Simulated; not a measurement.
F4+, 5 electrons, occupied as [He] 2s1 2p1 3p1 (not the ground configuration). Method: non-relativistic Kohn-Sham, PBEsol, spin-polarised, spherical densities, point nucleus; open shells are filled with parallel spins first; computed with a radial shooting solver on a logarithmic mesh with Libxc functionals.

Local quantities along the radius. ELF = 1/(1 + alpha^2) is the electron localisation function; alpha = (tau - tau_W)/tau_unif compares the Pauli kinetic energy density with that of the uniform gas (summed over spins).

| r (bohr) | ELF | alpha |
|---|---|---|
| 0.009822 | 1.000 | 0.002414 |
| 0.01229 | 1.000 | 0.002564 |
| 0.01537 | 1.000 | 0.002766 |
| 0.01923 | 1.000 | 0.003042 |
| 0.02406 | 1.000 | 0.003430 |
| 0.03035 | 1.000 | 0.004014 |
| 0.03796 | 1.000 | 0.004863 |
| 0.0475 | 1.000 | 0.006196 |
| 0.05942 | 1.000 | 0.008410 |
| 0.07494 | 1.000 | 0.01256 |
| 0.09375 | 1.000 | 0.02047 |
| 0.1173 | 0.999 | 0.03775 |
| 0.1467 | 0.994 | 0.08061 |
| 0.1836 | 0.961 | 0.2019 |
| 0.2315 | 0.739 | 0.5949 |
| 0.2896 | 0.295 | 1.548 |
| 0.3624 | 0.171 | 2.202 |
| 0.4533 | 0.358 | 1.339 |
| 0.5717 | 0.697 | 0.6587 |
| 0.7153 | 0.808 | 0.4878 |
| 0.8948 | 0.687 | 0.6756 |
| 1.119 | 0.221 | 1.877 |
| 1.401 | 0.062 | 3.902 |
| 1.766 | 0.171 | 2.199 |
| 2.21 | 0.397 | 1.231 |
| 2.765 | 0.360 | 1.333 |
| 3.459 | 0.149 | 2.392 |
| 4.362 | 0.019 | 7.136 |
| 5.457 | 0.001 | 35.90 |

On this mesh the ELF has minima near r = 0.36, 1.4 bohr, which separate the shells, and maxima near 0.72 (0.81), 2.5 (0.41).

Self-consistent cycle (total energy in hartree, residual of the potential): 1: -88.833664, 2e+00; 2: -88.908385, 2e+00; 3: -88.968379, 2e-02; 4: -88.968455, 2e-03; 5: -88.968456, 5e-04; 6: -88.968457, 2e-05; 7: -88.968457, 2e-06; 8: -88.968457, 3e-07; 9: -88.968457, 2e-07; 10: -88.968457, 8e-08; 11: -88.968457, 6e-09; 12: -88.968457, 2e-10.

Timing: the calculation behind this took 0.08 s on one thread (processor not recorded).
